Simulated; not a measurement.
Input (CCSD(T)/STO-3G):

Input:
```yaml
crystal:
  periodic: [false, false, false]
  atoms:
    - {symbol: C, position_ang: [-1.88116160, -1.18629398, 0.06791425]}
    - {symbol: C, position_ang: [-0.91280781, -0.33881298, 0.88856773]}
    - {symbol: C, position_ang: [0.06372466, 0.55210195, 0.08570421]}
    - {symbol: C, position_ang: [0.96078474, 1.26635912, 1.04433622]}
    - {symbol: C, position_ang: [-0.72787585, 1.61180509, -0.71782299]}
    - {symbol: C, position_ang: [0.91110925, -0.26735458, -0.91632325]}
    - {symbol: C, position_ang: [1.72354987, -1.40428395, -0.30412126]}
    - {symbol: H, position_ang: [-2.53149025, -1.76365143, 0.72749209]}
    - {symbol: H, position_ang: [-2.52266539, -0.57442132, -0.56781796]}
    - {symbol: H, position_ang: [-1.35644545, -1.89547074, -0.57437710]}
    - {symbol: H, position_ang: [-1.48405685, 0.31473242, 1.55514965]}
    - {symbol: H, position_ang: [-0.32839683, -0.99243672, 1.54044760]}
    - {symbol: H, position_ang: [1.87542946, 1.72965609, 0.69594745]}
    - {symbol: H, position_ang: [0.64264743, 1.47462121, 2.05744559]}
    - {symbol: H, position_ang: [-0.04504396, 2.28665965, -1.23651415]}
    - {symbol: H, position_ang: [-1.36583023, 1.14053714, -1.46855325]}
    - {symbol: H, position_ang: [-1.35796377, 2.21021108, -0.05758519]}
    - {symbol: H, position_ang: [0.25386228, -0.66357047, -1.69466633]}
    - {symbol: H, position_ang: [1.58814539, 0.42799285, -1.42208092]}
    - {symbol: H, position_ang: [2.36941726, -1.03988493, 0.49710279]}
    - {symbol: H, position_ang: [1.08176641, -2.18025874, 0.11630657]}
    - {symbol: H, position_ang: [2.35668502, -1.87584006, -1.05782646]}
basis:
  gaussian:
    orbitals: STO-3G
magnetization: {spin_polarized: true, initial_magnetization: 1}
correlation: {method: ccsd_t, electrons: outside_noble_gas}
```

End of the output:

```
integrals: 0.03 GiB planned
714 factors; integrals over basis functions are off by at most 3.8e-5 eV
0.15 GiB of device memory are held for the factors and their scratch space
mean field: 0.22 GiB planned
mean field evaluation 1: about -7359.9940 eV, gradient 1.3e1 eV
mean field evaluation 2: about -7360.5100 eV, gradient 1.3e1 eV
mean field evaluation 4: about -7362.1421 eV, gradient 1.2e0 eV
mean field evaluation 8: about -7362.1612 eV, gradient 3.4e-4 eV
mean field -7362.16118897 eV, -270.5544334427 hartree, gradient 1.1e-6 eV, S^2 0.765749; 0 other end points of the search recorded, 0 dependent functions left out
7 core orbitals not correlated
reference -7362.16118897 eV, -270.5544334427 hartree; 22, 21 occupied and 21, 22 virtual orbitals, 714 factors
second order -9.44032229 eV of doubles, -0.00000000 eV of singles
coupled cluster: 0.28 GiB planned
cycle   1  -11.54557152 eV  change    -2.1e0 eV  update   9.9e-2
cycle   2  -12.51100082 eV  change   -9.7e-1 eV  update   3.8e-2
cycle   3  -12.58630680 eV  change   -7.5e-2 eV  update   8.8e-3
cycle   4  -12.59452715 eV  change   -8.2e-3 eV  update   3.1e-3
cycle   5  -12.59571395 eV  change   -1.2e-3 eV  update   1.2e-3
cycle   6  -12.59544652 eV  change    2.7e-4 eV  update   4.1e-4
cycle   7  -12.59545328 eV  change   -6.8e-6 eV  update   1.2e-4
cycle   8  -12.59549505 eV  change   -4.2e-5 eV  update   4.9e-5
perturbative correction -0.08313872 eV, -0.0030552917 hartree
Total energy: -7374.83982274 eV, -271.0203646399 hartree
```
